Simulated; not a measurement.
Input (RPA@PBE/cc-pVTZ):

Input:
```yaml
crystal:
  periodic: [false, false, false]
  atoms:
    - {symbol: B, position_ang: [-0.80708184, 0.23355661, -0.04263948]}
    - {symbol: N, position_ang: [0.70790059, -0.11185525, 0.01263700]}
    - {symbol: H, position_ang: [-1.54209566, -0.74848484, -0.37384746]}
    - {symbol: H, position_ang: [-1.13051212, 1.32525768, -0.32548686]}
    - {symbol: H, position_ang: [-1.51449509, -0.44506862, 0.76568210]}
    - {symbol: H, position_ang: [0.92283706, -1.07938073, 0.26504867]}
    - {symbol: H, position_ang: [1.19131778, 0.49176416, 0.68657754]}
    - {symbol: H, position_ang: [1.15305309, 0.07111606, -0.89323561]}
basis:
  gaussian:
    orbitals: cc-pVTZ
hamiltonian:
  xc: pbe
total_charge: 1
magnetization: {spin_polarized: true, initial_magnetization: 1}
correlation: {method: rpa, electrons: outside_noble_gas}
```

End of the output:

```
integrals: 0.14 GiB planned
801 factors; integrals over basis functions are off by at most 1.1e-3 eV
mean field: 0.48 GiB planned
mean field evaluation 1: about -2237.5400 eV, gradient 6.4e1 eV
mean field evaluation 2: about -2237.5352 eV, gradient 6.4e1 eV
mean field evaluation 4: about -2252.3742 eV, gradient 9.4e0 eV
mean field evaluation 8: about -2252.7650 eV, gradient 1.3e-1 eV
mean field evaluation 16: about -2252.7651 eV, gradient 6.9e-6 eV
mean field -2252.76511434 eV, -82.7875909729 hartree, gradient 6.9e-6 eV, S^2 0.752715; 0 other end points of the search recorded, 0 dependent functions left out
2 core orbitals not correlated
reference -2240.23401000 eV, -82.3270813822 hartree; 7, 6 occupied and 135, 136 virtual orbitals, 801 factors
Total energy: -2256.63318584 eV, -82.9297399788 hartree
```
